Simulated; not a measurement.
Program: an electronic-structure code. Geometries: PBE0-D4/def2-TZVP. ΔE: electronic, gas phase. CBS: MP2 limit from def2 TZ/QZ plus the TZ coupled-cluster correction, frozen cores. Functionals use def2-TZVPP. For Ga outer-core shells are correlated without core-valence functions, which leaves a few kJ/mol of doubt a bond. Scalar relativity is left out up to krypton. One conformer a species, not always the lowest.

Reaction (substitution at a C–Ga bond): `[CH3][GaH][CH2]O` + `O=C(O)C(F)(F)F` → `COC(=O)C(F)(F)F` + `O[CH2][GaH2]`

CCSD(T)/CBS gives +77.8 kJ/mol.

Q: Another level gave +76.1 kJ/mol. Which?
A. HF/def2-TZVPP
B. B2PLYP/def2-TZVPP
C. PBE-QIDH/def2-TZVPP
D. CAM-B3LYP/def2-TZVPP

A: C. PBE-QIDH 76.1, B2PLYP 71.4, CAM-B3LYP 66.0, HF/def2-TZVPP 52.8 kJ/mol.

Largest T1 diagnostic among the species: 0.014.

Leaving LDA and LC-ωPBE aside and taking each functional with its dispersion term where it has one, the values, not all of them listed here, spread over 12.1 kJ/mol, from BHLYP-D4 to PBE-D4. At CCSD(T), def2-SVP lies −20.5 kJ/mol from the extrapolated value and def2-TZVPP −4.6 kJ/mol. In def2-TZVPP, CCSD(T) changes the Hartree–Fock value by +20.4 kJ/mol (the triples alone add +1.4 kJ/mol) and MP2 changes it by +27.5 kJ/mol.

CCSD(T)/CBS has its own doubt, a few kJ/mol and more with outer-core shells, so smaller differences from it don't rank the levels.

Wall times of runs on species here (8 to 11 atoms): PBE-D4/def2-TZVPP single point (4 runs), 1.6 to 3.8 s each on 2 to 4 threads, plus one NVIDIA H100 GPU for one of the runs; CCSD(T)/def2-TZVPP single point (4 runs), 4.8 s to 4.2 min each on 2 to 4 threads, plus one NVIDIA H100 GPU for one of the runs. They ran on various AMD EPYC, Arm Neoverse and Intel Xeon processors. The hosts and some GPUs were shared, and the program was a development build.
